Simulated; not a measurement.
Cost and result for the atomization energy of C3H7B2F (`BBC(F)C=C`) (13 atoms, 12 bonds).

```xyz
13

B    -1.810    0.767   -0.997
B    -0.197    0.769   -0.670
C     0.411    0.759    0.774
F    -0.428    1.219    1.782
C     0.477   -0.739    0.819
C     1.334   -1.492    0.133
H    -2.491   -0.218   -1.000
H    -2.364    1.793   -1.281
H     0.611    0.737   -1.557
H     1.385    1.232    0.911
H    -0.326   -1.197    1.390
H     1.273   -2.573    0.162
H     2.126   -1.056   -0.465
```

Charge 0, multiplicity 1. The geometry is a stationary point of PBE0-D4/def2-TZVP. It is one conformer, not always the lowest. Program: an electronic-structure code. All runs use 4 threads of an AMD EPYC 9R45 on a shared host. Times are those of one run each, without the atoms' runs, and a repeat can differ threefold. Electronic energies, without spin–orbit coupling; frozen cores. CCSD(T)/CBS adds CCSD(T) − MP2 in def2-TZVPP to the MP2 limit, and its time is that of the two runs behind it. T1 = 0.012. B3LYP takes the VWN-RPA correlation (the form of Gaussian; ORCA's B3LYP/G).

CCSD(T)/CBS is a level of theory with its own doubt, some kJ/mol a heavy atom from the limit and from the frozen cores, so smaller differences don't rank the functionals.

```
                             level  functions  wall time  atomization (kcal/mol)  difference from CCSD(T)/CBS  per bond
   PBE-D4/def2-TZVPP (with forces)        284      1.4 s                  1238.6                         38.8       3.2
                PBE0-D4/def2-TZVPP        284      1.4 s                  1218.5                         18.7       1.6
r2SCAN-D4/def2-TZVPP (with forces)        284      1.9 s                  1216.5                         16.7       1.4
 B3LYP-D4/def2-TZVPP (with forces)        284      2.4 s                  1211.7                         11.9       1.0
                 B2PLYP/def2-TZVPP        284      2.9 s                  1197.6                         -2.2      -0.2
                ωB97X-V/def2-TZVPP        284      3.1 s                  1208.5                          8.7       0.7
  ωB97M-V/def2-TZVPP (with forces)        284      4.7 s                  1211.5                         11.7       1.0
                    MP2/def2-QZVPP        552       13 s                  1211.5                         11.7       1.0
                CCSD(T)/def2-TZVPP        284       87 s                  1174.0                        -25.8      -2.2
                 CCSD(T)/CBS(def2)          –      100 s                  1199.8                          0.0       0.0
```

In def2-TZVPP, CCSD(T) changes the Hartree–Fock value by +259.8 kcal/mol (the triples alone add +16.7 kcal/mol) and MP2 changes it by +282.2 kcal/mol; breaking electron pairs costs correlation energy, which Hartree–Fock lacks. From PBE to PBE0 (25 % exact exchange), in def2-TZVPP and without D4, the atomization energy moves by −19.2 kcal/mol: exact exchange takes away binding that semilocal exchange gives to molecules. The D4 term adds +9.4 kcal/mol with B3LYP and +5.0 kcal/mol with PBE0; it sums over pairs of atoms, weighted by their polarisabilities, and B3LYP, whose exchange is more repulsive, gets the larger term.
